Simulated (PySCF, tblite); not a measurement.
Isomers of C4H11NSSi. Computed with GFN2-xTB (tblite): harmonic, unscaled wavenumbers at the GFN2-xTB geometry, gas phase. The method is semi-empirical: single wavenumbers can be off by several per cent or more. Modes of hydrogen on silicon and sulfur can be 10 to 20 % off. One conformer each.

Electronic energies: PBE0/pcSseg-1 single points on the GFN2-xTB geometries (PySCF, gas phase).

| SMILES | electronic energy, lowest = 0 (kJ/mol) |
| --- | --- |
| C=C(C)S[SiH2]NC | 63.3 |
| [H]/N=C(/C)CCS[SiH3] | 106.8 |
| C/C=C\[Si@H](S)NC | 24.4 |
| C=CCN(C)[SiH2]S | 92.8 |
| S[SiH2]N1CCCC1 | 2.8 |
| CN[Si@@H]1C[C@H](C)S1 | 0.0 |

How do GFN2-xTB zero-point energies change the relative energies?

```csv
SMILES,ZPE (kJ/mol),of it from modes above 1550 cm⁻¹,electronic (kJ/mol),"with ZPE, lowest = 0 (kJ/mol)",lowest mode (cm⁻¹),rings
CN[Si@@H]1C[C@H](C)S1,382.7,195.2,0.0,3.8,37,1
S[SiH2]N1CCCC1,376.1,184.8,2.8,0.0,50,1
C/C=C\[Si@H](S)NC,368.4,202.7,24.4,14.0,40,0
C=C(C)S[SiH2]NC,368.8,202.8,63.3,53.3,3i,0
C=CCN(C)[SiH2]S,363.6,196.1,92.8,77.6,36,0
[H]/N=C(/C)CCS[SiH3],366.2,197.8,106.8,94.2,25,0
```

The zero-point energies span 19.1 kJ/mol, from `C=CCN(C)[SiH2]S` to `CN[Si@@H]1C[C@H](C)S1`. Slightly imaginary modes are left out of the zero-point energy: `C=C(C)S[SiH2]NC` 2.7i cm⁻¹. With it `S[SiH2]N1CCCC1` becomes the lowest.

And how do the electronic energies of GFN2-xTB itself compare?

`CN[Si@@H]1C[C@H](C)S1` 97.1; `S[SiH2]N1CCCC1` 0.0; `C/C=C\[Si@H](S)NC` 156.1; `C=C(C)S[SiH2]NC` 131.4; `C=CCN(C)[SiH2]S` 128.9; `[H]/N=C(/C)CCS[SiH3]` 164.8 kJ/mol, lowest = 0. Against the energies above, taken from the same isomer `CN[Si@@H]1C[C@H](C)S1`, the largest difference is 99.9 kJ/mol.

What do entropy and thermal enthalpy add at 298.15 K and 1 bar (rigid rotor, harmonic oscillator, one conformer each)?

```tsv
SMILES	point group	symmetry number	S (J/(mol K))	H − H(0) (kJ/mol)	ZPE + H − H(0) − TS (kJ/mol)
CN[Si@@H]1C[C@H](C)S1	C1	1	410.5	28.42	288.7
S[SiH2]N1CCCC1	C1	1	401.1	26.65	283.1
C/C=C\[Si@H](S)NC	C1	1	440.6	32.30	269.4
C=CCN(C)[SiH2]S	C1	1	435.6	31.00	264.7
[H]/N=C(/C)CCS[SiH3]	C1	1	435.3	30.34	266.7
```

Not tabulated: `C=C(C)S[SiH2]NC` (lowest mode only 3i cm⁻¹).

Wall-clock times with 18 atoms in the input: PBE0/pcSseg-1 NMR shielding in PySCF (6 runs), 23 to 82 s each. They ran on one thread of various Arm Neoverse and Intel Xeon processors. The hosts were shared, so the times are rough.
